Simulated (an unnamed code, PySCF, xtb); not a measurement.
Gas-phase reaction R1 + 2 R2 → P1, each structure at its B3LYP-D3(BJ)/def2-SVP stationary point, reached from a drawn start (curvature not checked).
R1, H6O6Si2 (SMILES O[Si](O)(O)[Si](O)(O)O) (charge 0, multiplicity 1, Z-matrix in Å and degrees):
```
Si
O 1 1.6722
H 2 0.9655 1 115.37
O 1 1.6723 2 108.71 3 -113.12
H 4 0.9655 1 115.44 2 6.63
O 1 1.6724 2 108.59 3 5.11
H 6 0.9655 1 115.44 2 -113.20
Si 1 2.3210 2 110.33 3 126.19
O 8 1.6582 1 110.19 2 33.65
H 9 0.9653 8 115.48 1 -51.12
O 8 1.6582 9 108.68 10 69.89
H 11 0.9653 8 115.49 9 -172.49
O 8 1.6583 9 108.73 10 -171.94
H 13 0.9654 8 115.42 9 69.99
```
P1, F2H8O6Si2 (SMILES F.F.O[Si](O)(O)[Si](O)(O)O) (charge 0, multiplicity 1):
```xyz
18

O     -1.230     2.028     1.026
Si    -0.724     0.469     0.898
O     -0.693    -0.252     2.387
O     -1.771    -0.510    -0.018
Si     1.307     0.284    -0.216
O      2.617     1.211     0.187
O      1.759    -1.302    -0.125
O      0.959     0.769    -1.808
H     -2.006     2.201     1.575
H     -0.644    -1.220     2.351
H     -1.844    -0.226    -0.961
H      3.237     0.814     0.811
H      1.052    -1.937     0.097
H      1.712     0.984    -2.377
F     -0.591    -2.575     0.637
H     -1.197    -1.900     0.267
F     -1.447     0.501    -2.416
H     -0.497     0.661    -2.315
```
R2: HF (SMILES F), charge 0, multiplicity 1.

```json
[
 {"level": "GFN1-xTB", "reaction energy (eV)": "-1.211"},
 {"level": "GFN2-xTB", "reaction energy (eV)": "-1.304"},
 {"level": "HF/cc-pV(D+d)Z", "reaction energy (eV)": "-1.035"},
 {"level": "HF/cc-pV(T+d)Z", "reaction energy (eV)": "-0.645"},
 {"level": "HF/cc-pV(Q+d)Z", "reaction energy (eV)": "-0.534"},
 {"level": "SVWN5/def2-TZVPP", "reaction energy (eV)": "-2.139"},
 {"level": "PBE/def2-TZVPP", "reaction energy (eV)": "-1.288"},
 {"level": "PBE-D3(BJ)/def2-TZVPP", "reaction energy (eV)": "-1.417"},
 {"level": "PBE-D4/def2-TZVPP", "reaction energy (eV)": "-1.411"},
 {"level": "BLYP/def2-TZVPP", "reaction energy (eV)": "-1.075"},
 {"level": "BLYP-D3(BJ)/def2-TZVPP", "reaction energy (eV)": "-1.336"},
 {"level": "BLYP-D4/def2-TZVPP", "reaction energy (eV)": "-1.330"},
 {"level": "r2SCAN/def2-TZVPP", "reaction energy (eV)": "-1.333"},
 {"level": "r2SCAN-D3(BJ)/def2-TZVPP", "reaction energy (eV)": "-1.375"},
 {"level": "r2SCAN-D4/def2-TZVPP", "reaction energy (eV)": "-1.371"},
 {"level": "B3LYP/def2-TZVPP", "reaction energy (eV)": "-1.102"},
 {"level": "B3LYP-D3(BJ)/def2-TZVPP", "reaction energy (eV)": "-1.315"},
 {"level": "B3LYP-D4/def2-TZVPP", "reaction energy (eV)": "-1.293"},
 {"level": "PBE0/def2-TZVPP", "reaction energy (eV)": "-1.194"},
 {"level": "PBE0-D3(BJ)/def2-TZVPP", "reaction energy (eV)": "-1.308"},
 {"level": "PBE0-D4/def2-TZVPP", "reaction energy (eV)": "-1.301"},
 {"level": "M06-2X/def2-TZVPP", "reaction energy (eV)": "-1.284"},
 {"level": "wB97X-V/def2-TZVPP", "reaction energy (eV)": "-1.245"},
 {"level": "wB97M-V/def2-TZVPP", "reaction energy (eV)": "-1.265"},
 {"level": "MP2/cc-pV(D+d)Z", "reaction energy (eV)": "-1.675"},
 {"level": "MP2/cc-pV(T+d)Z", "reaction energy (eV)": "-1.306"},
 {"level": "MP2/cc-pV(Q+d)Z", "reaction energy (eV)": "-1.162"},
 {"level": "SCS-MP2/cc-pV(D+d)Z", "reaction energy (eV)": "-1.546"},
 {"level": "SCS-MP2/cc-pV(T+d)Z", "reaction energy (eV)": "-1.155"},
 {"level": "SCS-MP2/cc-pV(Q+d)Z", "reaction energy (eV)": "-1.011"},
 {"level": "CCSD/cc-pV(D+d)Z", "reaction energy (eV)": "-1.533"},
 {"level": "CCSD(T)/cc-pV(D+d)Z", "reaction energy (eV)": "-1.623"}
]
```

P less R. No zero-point or thermal terms. One arrangement of each flexible species, with no search for the lowest. No counterpoise correction.

Cores are frozen in the correlated methods.

Codes used: the unnamed code with Gaussian orbitals; PySCF for M06-2X and the D3/D4 terms; xtb for the GFN methods. No computed number here is a measurement.
